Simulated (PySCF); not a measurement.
Species: C₈H₈Cl (doublet state).
Cartesian coordinates in Å at the GFN2-xTB level; atoms count from 1:
```
atom  x, y, z in Å
Cl1    5.152   -1.192    0.358
C2     3.504   -0.705    0.400
C3     2.578   -1.241   -0.392
C4     1.231   -0.836   -0.354
C5     0.066   -0.528   -0.366
C6    -1.315   -0.127   -0.340
C7    -1.979   -0.113    1.064
C8    -2.242    1.331    0.875
C9    -1.568    1.402   -0.442
H10    3.289    0.068    1.121
H11    2.831   -2.015   -1.104
H12   -1.881   -0.703   -1.075
H13   -2.859   -0.758    1.162
H14   -1.296   -0.365    1.883
H15   -2.674    2.078    1.509
H16   -2.189    1.710   -1.289
H17   -0.654    2.005   -0.471
```

As a line formula: `Cl/C=C/C#CC1C[CH]C1` [radical].

Method used: UKS B3LYP, pcH-1 on C Cl H, non-relativistic, mean-field spin-orbit, GIAO (PySCF). Geometry: GFN2-xTB; no solvent, vibrations or thermal averaging. The geometry wasn't refined by DFT: couplings that depend on bond lengths, twists or pyramidal angles can differ widely from those at the functional's own minimum. Stability of the SCF solution: not tested.

(1) Match the computed a_iso(13C) values +95.6, -36.7, +5.0, -3.2 MHz (means over equivalent nuclei) with the sites C5; C6; C7/C9; C8.

## Answers

(1) 
| site | a_iso (MHz) | ρ(0) (bohr⁻³) | position | distance from C8 (Å) | spin population | largest \|T\| (MHz) |
| --- | --- | --- | --- | --- | --- | --- |
| C5 | -3.2 | -0.0028 | 3 bonds from C8 | 3.21 | 0.00 | 0.8 |
| C6 | +5.0 | +0.0044 | 2 bonds from C8 | 2.11 | +0.01 | 2.6 |
| C7/C9 | -36.7 | -0.0326 | 1 bond from C8 | 1.48 | -0.09 | 2.7 |
| C8 | +95.6 | +0.0851 | largest spin population | 0.00 | +1.01 | 161.4 |

ρ(0) is the spin density at the nucleus and T the dipolar tensor; a_iso includes a spin–orbit part; entries for several nuclei are means. The Mulliken spin populations are largest on C8 (+1.01), C9 (-0.09) and C7 (-0.09). No atom but C8 exceeds +0.15. The positive populations add up to 1.23 and the negative ones to -0.23, together 2S = 1. The angles at C8 add up to 359.7°, so it is planar; its axial dipolar tensor and the negative coupling of its proton fit spin in a p orbital normal to that plane.

Examples of negative spin density at the nucleus (bohr⁻³): C7/C9 (-0.0326), H15 (-0.0141) and C5 (-0.0028).

Means are taken over nuclei equivalent by connectivity, which assumes that they swap fast.

The run took 1.9 min wall (with the writing of density and orbital grids) on one thread, Arm Neoverse V2 (aarch64) (shared host), and the process peaked at 1.1 GiB of memory.
